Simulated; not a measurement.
## One arrangement of a pair

The pair of C₂H₆O (SMILES COC, atoms 1–9) and C₃H₉Ga (SMILES C[Ga](C)C, atoms 10–22), both closed shells, in one local arrangement (a lower one may exist), relaxed at PBE0-D4/def2-TZVP:

```xyz
22
angstrom
C 1.3349 0.1293 -1.7326
O 0.2858 0.6867 -0.9638
C -0.8514 1.0009 -1.7453
H 1.0181 -0.8095 -2.1998
H 2.1664 -0.0608 -1.0571
H 1.6442 0.8364 -2.5086
H -1.2599 0.1005 -2.2167
H -1.5941 1.4333 -1.0778
H -0.5830 1.7278 -2.5183
C 1.7467 -0.2516 1.6703
Ga -0.1202 -0.2777 0.9863
C -1.3818 1.0953 1.6767
C -0.8543 -1.9839 0.2694
H 1.7424 -0.4361 2.7491
H 2.2166 0.7241 1.5178
H 2.3819 -1.0175 1.2175
H -1.4966 0.9761 2.7586
H -2.3807 1.0216 1.2390
H -1.0027 2.1072 1.5075
H -1.1186 -2.6502 1.0967
H -0.1301 -2.5201 -0.3503
H -1.7637 -1.8318 -0.3186
```

Basis: def2-TZVPPD, with def2-QZVPPD for the basis limit; cores frozen in the correlated methods. Filled d shells of the heavier atoms are correlated. The def2 sets are not built for correlating such inner shells, so the correlated values are less sure here. B3LYP uses VWN-RPA correlation. Extrapolation: Hartree–Fock as exp(−7.88 √X), correlation as X^−2.97. Interaction energies count from these two fragments, frozen as in the pair, with the counterpoise correction; negative means bound.

Q: What is the interaction energy by CCSD(T) at an estimated basis limit (MP2 extrapolated from triple and quadruple zeta, plus CCSD(T) − MP2 in triple zeta)? (To be estimated.)

A: By the calculation: -17.80 kcal/mol. Hartree–Fock alone gives -9.83 kcal/mol at the basis limit. It counts from the two fragments frozen as in the pair.

The same quantity by other methods in triple zeta, and each one's difference from that estimate:
| method | E_int (kcal/mol) | difference |
| --- | --- | --- |
| PBE-D4 | -14.74 | 3.06 |
| revPBE-D4 | -14.89 | 2.91 |
| BLYP-D4 | -14.63 | 3.17 |
| r2SCAN-D4 | -17.03 | 0.77 |
| B97M-V | -16.10 | 1.70 |
| PBE0-D4 | -16.20 | 1.60 |
| B3LYP-D4 | -16.00 | 1.80 |
| HSE06-D4 | -15.91 | 1.89 |
| wB97X-V | -16.84 | 0.96 |
| wB97M-V | -17.13 | 0.67 |
| B2PLYP | -12.58 | 5.22 |
| HF | -9.77 | 8.03 |
| MP2 | -16.70 | 1.10 |
| CCSD | -15.43 | 2.37 |
| CCSD(T) | -16.36 | 1.44 |
Differences are method less estimate.

Q: Which atoms make the shortest contact between the fragments?

A: O2 and Ga11, 2.21 Å apart.

Energy to bend the free fragments (PBE0-D4 minima) into their shapes in the pair, CCSD(T)/def2-TZVPPD: C₂H₆O 0.00 kcal/mol; C₃H₉Ga 2.11 kcal/mol. This must be added to the interaction energy to get the binding energy from relaxed fragments.

Basis-set superposition shift (counterpoise-corrected less uncorrected): CCSD(T) 3.54; MP2 3.70; HF 0.27; PBE0-D4 0.32; wB97M-V 0.32 kcal/mol.

The T1 diagnostic stays at or below 0.011.

For scale, one of the runs: CCSD(T)/def2-TZVPPD, 534 basis functions, launched by `dft run in.yaml --threads 4 --pin off --events-out ev --progress --plain --max-ram 41984MiB --backend cuda --devices 0, --max-vram 37GiB`. The run took 50 s on 4 CPU threads and a share of one NVIDIA H100 (shared host), with 3.3 GiB of host memory at its peak.
